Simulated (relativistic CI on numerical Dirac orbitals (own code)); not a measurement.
# Radial parameters of Lr83+

Calculated at this level of theory: Dirac-Coulomb-Breit CI, orbitals from a KLI potential per configuration, model QED (radiative potential, 1s self-energy scaled to tabulated hydrogen-like ionisation energies), unscaled Slater integrals (own radial code, finite nucleus).

Slater integrals F^k, G^k are unscaled and averaged over j, outside the closed core [Ne]; ζ comes from projecting the Hamiltonian with its Breit term on Σ l·s of the shell.

- 3s²3p⁶3d²: F^2(3d,3d) = 919540, F^4(3d,3d) = 594460, ζ(3d) = 1.1363e+06 cm⁻¹; <r>(3d) = 0.1112, <r^2>(3d) = 0.0143 (bohr units).
- 3s²3p⁵3d³: ζ(3p) = 9.6961e+06, F^2(3d,3d) = 918930, F^4(3d,3d) = 594050, F^2(3p,3d) = 797920, G^1(3p,3d) = 843680, G^3(3p,3d) = 562510, ζ(3d) = 1.131e+06 cm⁻¹; <r>(3p) = 0.1214, <r^2>(3p) = 0.01729, <r>(3d) = 0.1113, <r^2>(3d) = 0.01432 (bohr units).
- 3s3p⁶3d³: F^2(3d,3d) = 918830, F^4(3d,3d) = 593980, G^2(3s,3d) = 702150, ζ(3d) = 1.1351e+06 cm⁻¹; <r>(3s) = 0.118, <r^2>(3s) = 0.01609, <r>(3d) = 0.1113, <r^2>(3d) = 0.01432 (bohr units).

(1) Give the Racah parameters of the d shell in 3s²3p⁶3d².

Averages of the first 10 configurations, taken without configuration mixing, which lowers the lowest level and can move excited configurations by several eV; other configurations of the list can lie among them:

| Configuration | Parity | States | Average energy above the lowest level (eV) |
| --- | --- | --- | --- |
| 3s²3p⁶3d² | even | 45 | 432.3 |
| 3s²3p⁵3d³ | odd | 720 | 1687.0 |
| 3s3p⁶3d³ | even | 240 | 3275.3 |
| 3s²3p⁶3d4s | even | 20 | 4597.9 |
| 3s²3p⁶3d4p | odd | 60 | 5213.6 |
| 3s²3p⁶3d4d | even | 100 | 5720.2 |
| 3s²3p⁵3d²4s | odd | 540 | 5838.3 |
| 3s²3p⁶3d4f | odd | 140 | 5972.4 |
| 3s²3p⁵3d²4p | even | 1620 | 6454.5 |
| 3s²3p⁶4s² | even | 1 | 8821.3 |

## Answers

(1) B = F²/49 − 5F⁴/441 = 12026 cm⁻¹ and C = 35F⁴/441 = 47180 cm⁻¹.

The run behind this took 1.9 s (wall time) on one thread of Intel Xeon Platinum 8488C (Sapphire Rapids). The host was shared, so the time is rough.
